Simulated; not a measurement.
B3LYP has the VWN-RPA correlation part, as in Gaussian. 

Z-matrix (Å, degrees):
```
Si
O 1 1.6839
Si 2 1.6729 1 117.59
O 3 1.6771 2 105.60 1 -55.73
Si 4 1.6771 3 116.83 2 55.58
O 5 1.6721 4 105.59 3 -55.56
O 5 1.6770 6 105.57 1 -55.73
O 3 1.6771 2 105.61 1 55.64
Si 7 1.6771 5 116.83 6 55.57
O 9 1.6727 7 105.62 5 -55.54
H 3 1.4647 2 113.33 1 179.95
H 9 1.4647 10 113.33 1 -180.00
H 5 1.4647 6 113.39 1 179.95
C 1 1.8382 2 114.79 3 178.57
H 14 1.1056 1 107.92 2 57.97
C 14 1.5438 15 109.28 1 -124.19
H 16 1.1000 14 112.88 15 47.58
H 16 1.1032 17 107.11 14 -120.31
C 14 1.5440 15 109.35 16 -111.38
H 19 1.1000 14 112.85 15 -47.01
H 19 1.1028 20 107.11 14 120.17
C 16 1.5442 17 113.33 18 -121.73
H 22 1.1004 16 111.62 17 88.65
H 22 1.1012 23 106.65 16 120.03
C 19 1.5456 20 113.28 21 121.68
H 25 1.1004 19 111.45 20 -90.52
H 25 1.1011 26 106.63 19 -120.18
```
Charge 0, multiplicity 1.

**Question.** What is the computed dipole moment, HOMO–LUMO gap and total energy (B3LYP-D3(BJ)/def2-SVP)?

**Answer.** 
The dipole moment comes out as 0.300 e·Å and the HOMO–LUMO gap is 9.45 eV. The total energy is -49168.77 eV.
